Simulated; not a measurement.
One change: `NC([SiH3])S` becomes `NC(S)C=O`.

PBE0-D4/def2-TZVP geometries, multiplicity 1. Each molecule was computed in one conformer, which needn't be the lowest.

```csv
property,`NC([SiH3])S`
LUMO energy (PBE/def2-TZVPP) / eV,-0.82
LUMO energy (B3LYP/def2-TZVPP) / eV,-0.17
LUMO energy (ωB97M-V/def2-TZVPP) / eV,1.77
HOMO energy (PBE0/def2-TZVPP) / eV,-6.81
HOMO–LUMO gap (PBE/def2-TZVPP) / eV,4.72
LUMO energy (PBE0/def2-TZVPP) / eV,0.07
```

Task: What does the change do to each property? (An estimate is asked.)

Result: the program gave:
```
                             property  `NC(S)C=O`  shift
    LUMO energy (PBE/def2-TZVPP) / eV       -2.42  -1.60
  LUMO energy (B3LYP/def2-TZVPP) / eV       -1.55  -1.38
LUMO energy (ωB97M-V/def2-TZVPP) / eV        0.98  -0.79
   HOMO energy (PBE0/def2-TZVPP) / eV       -7.23  -0.42
  HOMO–LUMO gap (PBE/def2-TZVPP) / eV        3.39  -1.33
   LUMO energy (PBE0/def2-TZVPP) / eV       -1.27  -1.34
```

With PBE0 the HOMO falls by 0.42 eV and the LUMO falls by 1.34 eV, so the gap narrows by about 0.92 eV. PBE moves the HOMO by -0.26 eV and ωB97M-V by -0.50 eV.

B3LYP here is the variant with VWN-RPA as its local correlation; programs differ in this.

Positive LUMOs are unbound, so they and the gaps depend on the basis.

Wall-clock times of runs on species here (10 to 11 atoms): PBE0-D4/def2-TZVPP single point (2 runs), 2.1 to 4.5 s each; wB97M-V/def2-TZVPP single point (2 runs), 6.5 to 17 s each; PBE0-D4/def2-TZVP relaxation (2 runs), 35 to 41 s each. They ran on 4 threads of AMD EPYC 7B13 or Arm Neoverse N1. The hosts were shared, and the program was a development build.
